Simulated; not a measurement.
Basis-set extrapolation for CH₈B₂Si, SMILES `BB[SiH2]C` (PBE0-D4/def2-TZVP geometry, frozen core, the Gaussian-basis code of the program). Multiplicity 1, RHF reference.

```csv
,def2-TZVPP,def2-QZVPP
HF,-380.816842,-380.830237
MP2 correlation,-0.503594,-0.536472
CCSD(T) correlation,-0.588354,not run
```

Energies in hartree. Use E(X) = E(∞) + A·exp(−7.88·√X) for Hartree–Fock and E(X) = E(∞) + B·X^(−2.97) for correlation, with X = 3 and 4, and add CCSD(T) minus MP2 of the smaller set to the MP2 limit.

Question: What is the CCSD(T) energy at the basis-set limit?

Answer: HF limit: -380.830237 + (-0.013395) × 0.13774 = -380.83208. MP2 limit: -0.536472 + (-0.032878) × 0.74074 = -0.56083. Higher-order term: -0.588354 − (-0.503594) = -0.08476. Total: -381.47767 hartree, 45.5 kcal/mol below CCSD(T)/def2-TZVPP.

Wall-clock times of runs on this molecule (12 atoms): PBE0-D4/def2-TZVPP single point, 4.3 s; CCSD(T)/def2-TZVPP single point, 10 min. They ran on 2 threads of Arm Neoverse V1. The hosts were shared, so the times are rough. The program was a development build.
